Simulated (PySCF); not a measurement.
# Working out the ionisation energy of At²⁺

At²⁺ [Xe] 4f14 5d10 6s2 6p3 (4S) → At³⁺ [Xe] 4f14 5d10 6s2 6p2 (3P). Calculation: PySCF 2.14, in x2c-TZVPPall (11s7p6d3f, 83 functions); scalar relativity by spin-free X2C-1e. Frozen: [Kr] 4d10 4f14. Energies in hartree (1 hartree = 27.21139 eV):

```tsv
part	At²⁺ (lower)	At³⁺ (upper)
UHF	-22866.208892	-22865.170075
CCSD correlation	-0.510451	-0.493587
(T)	-0.007860	-0.006911
```

Task: What does Hartree-Fock give?

Result: (-22865.170075) − (-22866.208892) = 1.038817 hartree = 28.268 eV.

Task: What do CCSD and CCSD(T) give?

Result: The CCSD correlation energies differ by 0.016864 hartree = 0.459 eV and the triples by 0.000949 hartree = 0.026 eV, so CCSD gives 28.727 eV and CCSD(T) 28.753 eV.

Reference: 26.58 ± 0.05 eV (semi-empirical (NIST evaluation); NIST Atomic Spectra Database, ionization energies), between the lowest levels; spin-orbit coupling is absent from the calculation.

What remains against the reference includes basis incompleteness, the frozen core and higher excitations.
